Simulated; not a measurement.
Am I, configuration [Rn] 5f6.5 6d1 7p1.5 (fractional occupations, a model configuration). All-electron calculation, Dirac Kohn-Sham, BLYP, spin-unpolarised, spherical densities, point nucleus; open shells fill j = l - 1/2 first. Program: a radial shooting solver on a logarithmic mesh with Libxc functionals.

Radial electron density D(r) = 4 pi r^2 rho(r):

```
   r/bohr * D(r) (the largest magnitude, 185, reaches the edge; | marks zero)
  0.00145 |            *
 0.001715 |               *
 0.002029 |                  *
   0.0024 |                     *
 0.002839 |                         *
 0.003359 |                             *
 0.003973 |                                 *
   0.0047 |                                     *
  0.00556 |                                        *
 0.006577 |                                          *
  0.00778 |                                            *
 0.009203 |                                           *
  0.01089 |                                          *
  0.01288 |                                        *
  0.01523 |                                      *
  0.01802 |                                      *
  0.02132 |                                        *
  0.02522 |                                            *
  0.02983 |                                                 *
  0.03529 |                                                     *
  0.04174 |                                                      *
  0.04938 |                                                   *
  0.05841 |                                              *
   0.0691 |                                            *
  0.08174 |                                             *
  0.09669 |                                                  *
   0.1135 |                                                     *
   0.1342 |                                                 *
   0.1588 |                                        *
   0.1878 |                                 *
   0.2222 |                                  *
   0.2628 |                                      *
   0.3109 |                                    *
   0.3678 |                            *
   0.4351 |                  *
   0.5147 |             *
   0.6088 |            *
   0.7202 |           *
    0.852 |        *
    1.008 |      *
    1.192 |    *
     1.41 |   *
    1.668 |  *
    1.973 | *
    2.334 |*
    2.762 |*
    3.267 *
    3.864 *
    4.571 *
    5.407 *
    6.397 *
    7.567 *
    8.951 *
    10.59 *
    12.53 *
    14.82 *
    17.53 *
```

D(r) has 4 maxima, at r = 0.00829, 0.0401, 0.113, 0.276 bohr, and minima at 0.0172, 0.0708, 0.199 bohr, inside which lie 2.08, 10.87, 30.22 electrons.

The run behind this took 0.24 s on one thread (processor not recorded).
